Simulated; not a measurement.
Consider the formal exchange of groups at the Si–C bond: `[SiH3]C[CH2][GeH3]` + `C#CO` → `OC#C[SiH3]` + `C[CH2][GeH3]`.

Calculated with an electronic-structure code (gas phase, PBE0-D4/def2-TZVP geometries, no zero-point term in ΔE). CCSD(T)/CBS is the MP2 limit (def2-TZVPP, def2-QZVPP) plus CCSD(T) − MP2 in def2-TZVPP, frozen cores. This one scheme is used for every species. Functionals use def2-TZVPP. B3LYP here is the variant with VWN-RPA as its local correlation; programs differ in this. For Ge outer-core shells are correlated without core-valence functions, which leaves a few kJ/mol of doubt a bond. Scalar relativity is left out up to krypton. One conformer a species, not always the lowest.

```json
{"level": "B3LYP", "ΔE (kcal/mol)": "-14.3"}
{"level": "MP2/def2-TZVPP", "ΔE (kcal/mol)": "-13.3"}
```

**Question.** What does CCSD(T)/CBS give? (Estimate.)

**Answer.** Computed: -12.5 kcal/mol. The listed levels differ from it by -1.8, -0.8 kcal/mol.

Largest T1 diagnostic among the species: 0.013.

The D4 term adds +1.3 kcal/mol with B3LYP and +0.7 kcal/mol with PBE0; it sums over pairs of atoms, weighted by their polarisabilities, and B3LYP, whose exchange is more repulsive, gets the larger term. In def2-TZVPP, CCSD(T) changes the Hartree–Fock value by +2.3 kcal/mol (the triples alone add +0.1 kcal/mol) and MP2 changes it by +1.8 kcal/mol.

CCSD(T)/CBS has its own doubt, a few kJ/mol and more with outer-core shells, so smaller differences from it don't rank the levels.

Wall times of runs on species here (5 to 14 atoms): PBE0-D4/def2-TZVPP single point (4 runs), 0.45 to 3 s each on 2 to 4 threads, plus one NVIDIA H100 GPU for one of the runs; PBE0-D4/def2-TZVP vibrational analysis (3 runs), 10 to 96 s each on 4 threads. They ran on AMD EPYC 7R13 or Arm Neoverse V2 (where recorded). Some hosts and some GPUs were shared, and the program was a development build.
